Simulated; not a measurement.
Reaction (atomization): `FC1[SiH2]C1=S` → 2 C• + F• + 3 H• + S• + Si•

Computed with an electronic-structure code on PBE0-D4/def2-TZVP structures; ΔE is electronic, products minus reactants. CCSD(T)/CBS adds triple-zeta CCSD(T) − MP2 to the extrapolated MP2 energy (def2 sets, frozen cores). This one scheme is used for every species, atoms too. DFT in def2-TZVPP. B3LYP here is the variant with VWN-RPA as its local correlation; programs differ in this. Open shells (•) are unrestricted, without spin–orbit coupling. Spin–orbit coupling would lower the free atoms: a little for C, F, S, Si.

```tsv
level	ΔE (kcal/mol)
BLYP-D4	679.4
B3LYP	665.5
```

Question: What does CCSD(T)/CBS give? (Estimate.)

Answer: The calculation gave: +672.2 kcal/mol. The listed levels differ from it by 7.2, -6.7 kcal/mol.

Largest T1 diagnostic among the species: 0.017.

Leaving LDA and LC-ωPBE aside and taking each functional with its dispersion term where it has one, the values, not all of them listed here, spread over 63.1 kcal/mol, from BHLYP-D4 to PBE-D4. LDA lies +104.2 kcal/mol from PBE without D4, its usual overbinding. At CCSD(T), def2-SVP lies −45.5 kcal/mol from the extrapolated value and def2-TZVPP −22.0 kcal/mol: correlation converges slowly with the basis, and small sets miss more of it in the bonded molecule than in its fragments.

For atomizations the MP2-based limit and the directly extrapolated one differ by several kJ/mol either way, and by 10 to 25 for some Ge, Se and Sn compounds, so smaller differences from it don't rank the levels.

Wall times of runs on species here (8 atoms): BLYP-D4/def2-TZVPP single point, 8 s; LC-wPBE/def2-TZVPP single point, 12 s; PBE0-D4/def2-TZVPP single point, 13 s; CCSD(T)/def2-SVP single point, 19 s; PBE0-D4/def2-TZVP relaxation, 5.1 min; PBE0-D4/def2-TZVP vibrational analysis, 8.4 min. They ran on 2 threads of AMD EPYC. The hosts were shared, and the program was a development build.
